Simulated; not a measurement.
Reactions of CH₃ClMoOS₂, SMILES `C[O][Mo](=[S])(=[S])[Cl]`.

Gas-phase electronic energies from the program, PBE0-D4/def2-TZVP geometries. CCSD(T)/CBS is the MP2 limit (def2-TZVPP, def2-QZVPP) plus CCSD(T) − MP2 in def2-TZVPP, frozen cores. This one scheme is used for every species. Functionals use def2-TZVPP. def2 core potentials past Kr. For Br, Ga, In, Mo outer-core shells are correlated without core-valence functions, which leaves a few kJ/mol of doubt a bond. Scalar relativity is left out up to krypton. One conformer a species, not always the lowest.

```csv
reaction,CCSD(T)/CBS(def2) (kcal/mol)
`C[O][Mo](=[S])(=[S])[Cl]` + `NBS` → `CNBS` + `[OH][Mo](=[S])(=[S])[Cl]`,-1.1
`C[O][Mo](=[S])(=[S])[Cl]` + `CNC` → `C[O][Mo](=[S])(=[S])[N](C)C` + HCl,?
`C[O][Mo](=[S])(=[S])[Cl]` + `N=C=S` → `CN=C=S` + `[OH][Mo](=[S])(=[S])[Cl]`,-4.6
`C[O][Mo](=[S])(=[S])[Cl]` + `[Cl][In]([Cl])[Br]` → `[S]=[Mo](=[S])([Cl])[Cl]` + `C[O][In]([Cl])[Br]`,16.1
`C[O][Mo](=[S])(=[S])[Cl]` + H–F → `[F][Mo](=[S])(=[S])[Cl]` + CH₃OH,?
`C[O][Mo](=[S])(=[S])[Cl]` + NH₃ → `[NH2][Mo](=[S])(=[S])[Cl]` + CH₃OH,7.2
`C[O][Mo](=[S])(=[S])[Cl]` + H₂O → `[OH][Mo](=[S])(=[S])[Cl]` + CH₃OH,5.7
`C[O][Mo](=[S])(=[S])[Cl]` + HCl → `[S]=[Mo](=[S])([Cl])[Cl]` + CH₃OH,?
`C[O][Mo](=[S])(=[S])[Cl]` + `CB(C)S` → `[CH3][Mo](=[S])(=[S])[Cl]` + `COB(C)S`,-3.7
`C[O][Mo](=[S])(=[S])[Cl]` + `[F][Ga]([SH])[Br]` → `[F][Mo](=[S])(=[S])[Cl]` + `C[O][Ga]([SH])[Br]`,6.7
```

**Question.** Fill in the missing values. (Estimate.)

**Answer.** The program gave: `C[O][Mo](=[S])(=[S])[Cl]` + `CNC` → `C[O][Mo](=[S])(=[S])[N](C)C` + HCl: +8.3 kcal/mol; `C[O][Mo](=[S])(=[S])[Cl]` + H–F → `[F][Mo](=[S])(=[S])[Cl]` + CH₃OH: +2.6 kcal/mol; `C[O][Mo](=[S])(=[S])[Cl]` + HCl → `[S]=[Mo](=[S])([Cl])[Cl]` + CH₃OH: -4.0 kcal/mol.

Largest T1 diagnostic: 0.025, for `[CH3][Mo](=[S])(=[S])[Cl]`, so its coupled-cluster energy is less sure.

Wall times of runs on species here (2 to 17 atoms): PBE0-D4/def2-TZVPP single point (23 runs), 0.15 to 8 s each on 2 to 4 threads, plus one NVIDIA H100 GPU for one of the runs; PBE0-D4/def2-TZVP vibrational analysis (22 runs), 0.8 s to 2.8 min each on 2 to 4 threads, plus one NVIDIA H100 GPU for 2 of the runs. They ran on various AMD EPYC, Arm Neoverse and Intel Xeon processors (where recorded). Some hosts and some GPUs were shared, so the times are rough. The program was a development build.
